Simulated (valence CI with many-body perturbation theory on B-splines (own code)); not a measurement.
Results of a calculation; reference values are marked as such.
Level structure of Mt²⁶⁺

Method: relativistic CI+MBPT: five valence electrons over a frozen Dirac-Fock core [Xe] 4f14 5d10, a basis of 7 s, 7 p, 7 d, 7 f, 4 g, 2 h functions for each j, with the one-electron correlation potential Σ1, the two-electron term Σ2, the three-electron term Σ3, Breit, model QED; selected CI, second order for the rest, scaled by the run's own slope (own B-spline code, finite nucleus).

The last digits are not significant, and no measured levels were compared; by estimate large intervals hold to a few tenths of a per cent, small ones and those within an open d or f shell to about a per cent. Among the levels kept, up to 970 cm⁻¹ of a level comes from second order outside the variational space, and about a tenth of that is noise between levels of different J, which matters for small intervals. The start configuration was taken from a lighter ion of the sequence.

Levels 46 to 90 of 205, with energies above the lowest level, (5f5/2^3 6s^2) J=9/2. "Leading %" is the weight of the configuration and term that name the level; weights of strongly mixed levels are sums over their largest components and can fall short. In the jj column 3d3/2^4 stands for four electrons in 3d with j = 3/2.

| No. | Configuration | Term | J | E (cm⁻¹) | Leading % | g | Second component | Leading jj |
| --- | --- | --- | --- | --- | --- | --- | --- | --- |
| 46 | 5f3.6s2 | 4I° | 13/2 | 107860 | 55 | 1.034 | 39 % 5f3.6s2 2K° | 5f5/2 5f7/2^2 6s^2 (88 %) |
| 47 | 5f5 | 6H° | 7/2 | 108740 | 49 | 0.948 | 31 % 5f5 4G° | 5f5/2^4 5f7/2 (86 %) |
| 48 | 5f4.6s | 6D | 3/2 | 111630 | 59 | 1.736 | 26 % 5f4.6s 4P | 5f5/2^3 5f7/2 6s (87 %) |
| 49 | 5f5 | 6H° | 5/2 | 113770 | 31 | 0.933 | 14 % 5f5 6F° | 5f5/2^4 5f7/2 (83 %) |
| 50 | 5f4.6s | 6I | 13/2 | 115890 | 36 | 1.062 | 25 % 5f4.6s 2K | 5f5/2^2 5f7/2^2 6s (66 %) |
| 51 | 5f4.6s | 2G | 7/2 | 116410 | 27 | 0.985 | 18 % 5f4.6s 4H | 5f5/2^3 5f7/2 6s (92 %) |
| 52 | 5f5 | 6F° | 3/2 | 116520 | 37 | 0.865 | 32 % 5f5 4F° | 5f5/2^4 5f7/2 (90 %) |
| 53 | 5f4.6s | 4F | 9/2 | 118690 | 21 | 1.228 | 21 % 5f4.6s 6G | 5f5/2^3 5f7/2 6s (70 %) |
| 54 | 5f3.6s2 | 2H° | 9/2 | 119660 | 39 | 1.074 | 28 % 5f3.6s2 4F° | 5f5/2 5f7/2^2 6s^2 (93 %) |
| 55 | 5f4.6s | 4I | 11/2 | 120250 | 21 | 1.069 | 17 % 5f4.6s 6I | 5f5/2^2 5f7/2^2 6s (67 %) |
| 56 | 5f4.6s | 6I | 15/2 | 121090 | 48 | 1.102 | 25 % 5f4.6s 4L | 5f5/2^2 5f7/2^2 6s (70 %) |
| 57 | 5f5 | 6F° | 1/2 | 121720 | 48 | -0.198 | 31 % 5f5 4D° | 5f5/2^4 5f7/2 (82 %) |
| 58 | 5f4.6s | 6D | 7/2 | 121810 | 26 | 1.258 | 17 % 5f4.6s 4F | 5f5/2^3 5f7/2 6s (60 %) |
| 59 | 5f3.6s2 | 4F° | 7/2 | 122450 | 46 | 1.085 | 39 % 5f3.6s2 2G° | 5f5/2 5f7/2^2 6s^2 (90 %) |
| 60 | 5f3.6s2 | 4I° | 15/2 | 122720 | 51 | 1.076 | 42 % 5f3.6s2 2L° | 5f5/2 5f7/2^2 6s^2 (78 %) |
| 61 | 5f4.6s | 6D | 5/2 | 122740 | 50 | 1.484 | 12 % 5f4.6s 4F | 5f5/2^3 5f7/2 6s (53 %) |
| 62 | 5f4.6s | 6G | 11/2 | 123120 | 21 | 1.159 | 15 % 5f4.6s 4I | 5f5/2^2 5f7/2^2 6s (53 %) |
| 63 | 5f3.6s2 | 2H° | 11/2 | 124740 | 66 | 1.088 | 14 % 5f3.6s2 4G° | 5f5/2 5f7/2^2 6s^2 (90 %) |
| 64 | 5f4.6s | 4H | 13/2 | 125370 | 35 | 1.203 | 29 % 5f4.6s 6G | 5f5/2^3 5f7/2 6s (69 %) |
| 65 | 5f4.6s | 6I | 17/2 | 125950 | 37 | 1.122 | 32 % 5f4.6s 4M | 5f5/2^2 5f7/2^2 6s (79 %) |
| 66 | 5f5 | 6H° | 9/2 | 126390 | 39 | 1.021 | 15 % 5f5 4I° | 5f5/2^4 5f7/2 (71 %) |
| 67 | 5f3.6s2 | 4S° | 3/2 | 126680 | 35 | 1.265 | 31 % 5f3.6s2 2D° | 5f5/2 5f7/2^2 6s^2 (94 %) |
| 68 | 5f5 | 2L° | 15/2 | 129090 | 26 | 0.999 | 21 % 5f5 4M° | 5f5/2^4 5f7/2 (92 %) |
| 69 | 5f4.6s | 4D | 1/2 | 129430 | 34 | 1.264 | 30 % 5f4.6s 2P | 5f5/2^3 5f7/2 6s (73 %) |
| 70 | 5f4.6s | 4H | 9/2 | 129600 | 27 | 1.121 | 20 % 5f4.6s 6F | 5f5/2^2 5f7/2^2 6s (87 %) |
| 71 | 5f3.6s2 | 4D° | 7/2 | 130430 | 53 | 1.265 | 15 % 5f3.6s2 2F° | 5f5/2^2 5f7/2 6s^2 (49 %) |
| 72 | 5f4.6s | 2G | 7/2 | 131110 | 21 | 1.033 | 17 % 5f4.6s 6F | 5f5/2^2 5f7/2^2 6s (84 %) |
| 73 | 5f4.6s | 6F | 5/2 | 131960 | 30 | 1.060 | 26 % 5f4.6s 2D | 5f5/2^2 5f7/2^2 6s (83 %) |
| 74 | 5f4.6s | 6F | 3/2 | 132080 | 31 | 1.070 | 20 % 5f4.6s 2D | 5f5/2^2 5f7/2^2 6s (86 %) |
| 75 | 5f5 | 4I° | 11/2 | 132380 | 22 | 1.025 | 20 % 5f5 6H° | 5f5/2^4 5f7/2 (82 %) |
| 76 | 5f4.6s | 4I | 11/2 | 133980 | 30 | 1.110 | 20 % 5f4.6s 6F | 5f5/2^2 5f7/2^2 6s (76 %) |
| 77 | 5f4.6s | 4I | 13/2 | 134380 | 44 | 0.992 | 30 % 5f4.6s 4L | 5f5/2^2 5f7/2^2 6s (94 %) |
| 78 | 5f3.6s2 | 2D° | 5/2 | 134660 | 68 | 1.181 | 18 % 5f3.6s2 4F° | 5f5/2 5f7/2^2 6s^2 (94 %) |
| 79 | 5f4.6s | 4K | 11/2 | 135140 | 28 | 0.986 | 17 % 5f4.6s 2I | 5f5/2^3 5f7/2 6s (72 %) |
| 80 | 5f5 | 4I° | 13/2 | 135450 | 21 | 1.014 | 20 % 5f5 4L° | 5f5/2^4 5f7/2 (84 %) |
| 81 | 5f3.6s2 | 2H° | 9/2 | 135620 | 41 | 1.076 | 33 % 5f3.6s2 4G° | 5f5/2 5f7/2^2 6s^2 (85 %) |
| 82 | 5f4.6s | 4G | 7/2 | 135970 | 20 | 1.074 | 20 % 5f4.6s 4H | 5f5/2^3 5f7/2 6s (69 %) |
| 83 | 5f5 | 6F° | 7/2 | 136020 | 27 | 1.155 | 16 % 5f5 4F° | 5f5/2^4 5f7/2 (60 %) |
| 84 | 5f4.6s | 4F | 9/2 | 136050 | 25 | 1.134 | 16 % 5f4.6s 4H | 5f5/2^2 5f7/2^2 6s (84 %) |
| 85 | 5f4.6s | 4P | 1/2 | 137090 | 56 | 1.515 | 14 % 5f4.6s 4D | 5f5/2^2 5f7/2^2 6s (82 %) |
| 86 | 5f4.6s | 6S | 5/2 | 138340 | 27 | 1.441 | 18 % 5f4.6s 2D | 5f5/2^2 5f7/2^2 6s (73 %) |
| 87 | 5f4.6s | 4M | 15/2 | 139180 | 33 | 1.010 | 23 % 5f4.6s 2K | 5f5/2^2 5f7/2^2 6s (98 %) |
| 88 | 5f3.6s2 | 2P° | 1/2 | 140450 | 60 | 0.410 | 37 % 5f3.6s2 4D° | 5f5/2 5f7/2^2 6s^2 (96 %) |
| 89 | 5f3.6s2 | 4G° | 11/2 | 140960 | 37 | 1.100 | 32 % 5f3.6s2 2I° | 5f5/2 5f7/2^2 6s^2 (92 %) |
| 90 | 5f4.6s | 4M | 19/2 | 141650 | 61 | 1.090 | 30 % 5f4.6s 4L | 5f5/2^2 5f7/2^2 6s (97 %) |

Where two levels of one J and parity lie close, their mixing, g and order are uncertain.

Time and hardware: the calculation behind this needed 25 min of wall time on one thread of Intel Xeon at 2.3 GHz. The host was shared with other jobs.
